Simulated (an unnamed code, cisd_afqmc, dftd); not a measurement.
Species: C2HCl5, charge 0, singlet. C2HCl5 (SMILES ClC(Cl)C(Cl)(Cl)Cl).
B3LYP-D3(BJ)/def2-TZVP minimum from the unnamed code:
```
C
C 1 1.5488
H 2 1.0846 1 107.74
Cl 1 1.7717 2 111.89 3 180.00
Cl 2 1.7773 3 107.50 1 120.60
Cl 2 1.7773 3 107.50 1 -120.60
Cl 1 1.7874 2 108.35 3 58.54
Cl 1 1.7874 2 108.35 3 -58.54
```
Charge 0, spin multiplicity 1.

Property: enthalpy of formation at 298 K (by atomisation, with harmonic B3LYP-D3(BJ) thermal terms and the atoms' measured values of the G2/97 table; no spin-orbit terms), in kcal/mol. Open shells are spin-unrestricted; no spin-orbit coupling. Cores are frozen in correlated methods. Rows without X2C or -DK are non-relativistic. AFQMC/CISD: phaseless, guided by CISD from CCSD amplitudes; bars are statistical, one sigma. Outlying blocks are dropped, and bars are widened where a walk drifts. Over all cases where full CI ran beside it in this data, AFQMC minus full CI had a median of +0.1 mEh and passed +0.4 mEh in a tenth of the cases. CBS(X,Y): correlation extrapolated as X^-3, Hartree-Fock from the larger set (Q,5: extrapolated as (X+1)exp(-9√X)). A bracket is a step between two methods taken in the basis named. The functionals are non-relativistic, so their misses hold any scalar relativity. Double hybrids freeze cores in their MP2 part. 'core' is core correlation in cc-pwCVTZ (1s frozen past Ne), 'X2C' scalar relativity in cc-pVTZ-DK, both at CCSD(T). For partners of very few electrons the exact lower level stands in for a higher one.

Measured: -33.9 kcal/mol, -142.0 kJ/mol (CRC Handbook, as tabulated in the package chemicals); atomic spin-orbit terms, which the calculations lack, would raise the computed values.

```csv
level,program,enthalpy of formation at 298 K (kcal/mol),error against that value
HF/cc-pV(T+d)Z,unnamed code,179.3,213.2
"HF/CBS(cc-pV(Q+d)Z,cc-pV(5+d)Z)",unnamed code,178.2,212.1
PBE-D3(BJ)/def2-TZVPD,unnamed code + dftd3,-73.2,-39.3
PBE/def2-TZVPD,unnamed code,-64.2,-30.3
wB97X-V/def2-TZVPD,unnamed code,-40.6,-6.7
B2PLYP-D4/def2-TZVPD,unnamed code + dftd4,-28.2,5.7
B2PLYP/def2-TZVPD,unnamed code,-21.4,12.5
B2GP-PLYP-D3(BJ)/def2-TZVPD,unnamed code + dftd3,-30.4,3.5
MP2/cc-pV(T+d)Z,unnamed code,-48.2,-14.3
CCSD/cc-pV(T+d)Z,unnamed code,8.3,42.2
CCSD(T)/cc-pV(D+d)Z,unnamed code,22.7,56.6
AFQMC/CISD/cc-pV(T+d)Z,cisd_afqmc,-14.7 ± 0.6,19.2
"CCSD(T)/CBS(cc-pV(T+d)Z,cc-pV(Q+d)Z) + [AFQMC/CISD - CCSD(T)]/cc-pV(T+d)Z",unnamed code + cisd_afqmc,-41.2 ± 0.6,-7.3
"CCSD(T)/CBS(cc-pV(T+d)Z,cc-pV(Q+d)Z) + [AFQMC/CISD - CCSD(T)]/cc-pV(T+d)Z + core + X2C",unnamed code + cisd_afqmc,-43.1 ± 0.6,-9.2
```

The highest level lies far from the tabulated value, which was not checked at its source: another state or conformer, missing terms or a fault of the table are possible.
